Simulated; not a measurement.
Species: the cerium ion Ce2+. Configuration: [Kr] 4d10 4f2 5s1 5p6 5f1 (not the ground configuration). All-electron calculation, Dirac Kohn-Sham, Wu-Cohen GGA, spin-unpolarised, spherical densities, finite nucleus; open shells are shared between the two j in proportion to 2j + 1; Fermi nuclear charge, rms radius 4.8771 fm. Program: a radial shooting solver on a logarithmic mesh with Libxc functionals.

Unscreened Slater integrals over Kohn-Sham orbitals (eV). Large and small components are both included. Empty in this configuration: 5d3/2.

integral,value
"F0(5f7/2,5f7/2)",4.1733
"F2(5f7/2,5f7/2)",2.2762
"F4(5f7/2,5f7/2)",1.5257
"F6(5f7/2,5f7/2)",1.1315
"F0(5f7/2,5f5/2)",4.1780
"F2(5f7/2,5f5/2)",2.2782
"F4(5f7/2,5f5/2)",1.5266
"G2(5f7/2,5f5/2)",2.2781
"G4(5f7/2,5f5/2)",1.5265
"G6(5f7/2,5f5/2)",1.1319
"F0(5f7/2,4f7/2)",5.4682
"F2(5f7/2,4f7/2)",0.61808
"F4(5f7/2,4f7/2)",0.24084
"F6(5f7/2,4f7/2)",0.14902
"G0(5f7/2,4f7/2)",0.26063
"G2(5f7/2,4f7/2)",0.23895
"G4(5f7/2,4f7/2)",0.16735
"G6(5f7/2,4f7/2)",0.12472
"F0(5f7/2,4f5/2)",5.4711
"F2(5f7/2,4f5/2)",0.61276
"F4(5f7/2,4f5/2)",0.23893
"G2(5f7/2,4f5/2)",0.23847
"G4(5f7/2,4f5/2)",0.16676
"G6(5f7/2,4f5/2)",0.12423
"F0(5f7/2,5d3/2)",5.1890
"F2(5f7/2,5d3/2)",1.4026
"G3(5f7/2,5d3/2)",0.50965
"G5(5f7/2,5d3/2)",0.36511
"F0(5f5/2,5f5/2)",4.1828
"F2(5f5/2,5f5/2)",2.2802
"F4(5f5/2,5f5/2)",1.5275
"F0(5f5/2,4f7/2)",5.4769
"F2(5f5/2,4f7/2)",0.61770
"F4(5f5/2,4f7/2)",0.23950
"G2(5f5/2,4f7/2)",0.23500
"G4(5f5/2,4f7/2)",0.16493
"G6(5f5/2,4f7/2)",0.12299
"F0(5f5/2,4f5/2)",5.4798
"F2(5f5/2,4f5/2)",0.61229
"F4(5f5/2,4f5/2)",0.23752
"G0(5f5/2,4f5/2)",0.25626
"G2(5f5/2,4f5/2)",0.23511
"G4(5f5/2,4f5/2)",0.16471
"F0(5f5/2,5d3/2)",5.2009
"F2(5f5/2,5d3/2)",1.4136
"G1(5f5/2,5d3/2)",0.82779
"G3(5f5/2,5d3/2)",0.52018
"F0(4f7/2,4f7/2)",22.547
"F2(4f7/2,4f7/2)",10.371
"F4(4f7/2,4f7/2)",6.4366
"F6(4f7/2,4f7/2)",4.6105
"F0(4f7/2,4f5/2)",22.654
"F2(4f7/2,4f5/2)",10.423
"F4(4f7/2,4f5/2)",6.4698
"G2(4f7/2,4f5/2)",10.410
"G4(4f7/2,4f5/2)",6.4616
"G6(4f7/2,4f5/2)",4.6287
"F0(4f7/2,5d3/2)",12.711
"F2(4f7/2,5d3/2)",3.9393
"G3(4f7/2,5d3/2)",1.8349
"G5(4f7/2,5d3/2)",1.3742
"F0(4f5/2,4f5/2)",22.762
"F2(4f5/2,4f5/2)",10.477
"F4(4f5/2,4f5/2)",6.5039
"F0(4f5/2,5d3/2)",12.730
"F2(4f5/2,5d3/2)",3.9126
"G1(4f5/2,5d3/2)",2.3567
"G3(4f5/2,5d3/2)",1.8065
"F0(5d3/2,5d3/2)",10.302
"F2(5d3/2,5d3/2)",5.4603

Cost: the calculation behind this needed 0.18 s of wall time on one thread of Arm Neoverse V2. The host was shared with other jobs.
